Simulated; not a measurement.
Results of a calculation; reference values are marked as such.
Excited configurations of Pa2+: one electron is placed in a higher orbital outside [Rn] 5f2. The ground configuration is [Rn] 5f2 6d1. Code: a radial shooting solver on a logarithmic mesh with Libxc functionals. Model: Dirac Kohn-Sham, LDA (Slater exchange, Perdew-Wang correlation), spin-unpolarised, spherical densities, point nucleus; open shells fill j = l - 1/2 first. Excitation = E - E(ground); binding = E(ion) - E, where the ion is the core of charge +3; n* = 3/sqrt(2 binding) in atomic units, and the quantum defect is n - n*.

outer orbital  excitation (eV)  binding (eV)     n*  quantum defect  eigenvalue (eV)  <r> (bohr)
6f5/2                   10.723         7.686  3.991           2.009           -6.147       6.012
7s1/2                   -0.193        18.603  2.566           4.434          -15.666       3.521
7p1/2                    3.708        14.701  2.886           4.114          -12.271       4.099
7d3/2                    9.503         8.906  3.708           3.292           -7.444       6.201

Estimate the row for 7f5/2.

Answer. excitation (eV) 13.329; binding (eV) 5.081; n* 4.909; quantum defect 2.091; eigenvalue (eV) -4.233; <r> (bohr) 10.37. The Delta-SCF ionisation energy is 18.409 eV (NIST Atomic Spectra Database: 18.6 eV, semi-empirical). Self-interaction in the functional shifts the binding energies and quantum defects, so they are the method's values and not measured ones. Spin polarisation and multiplet splitting are left out, so open shells lie too high by an amount that depends on their filling. A negative excitation energy means that this level of theory puts the configuration below the NIST ground configuration.

Beside tabulated values, note that spin-unpolarised runs miss the spin-polarisation part of the exchange energy of open shells.

Timing: 7 timed runs behind this needed 0.18 to 0.2 s of wall time each (median 0.2 s), on one thread (processor not recorded).
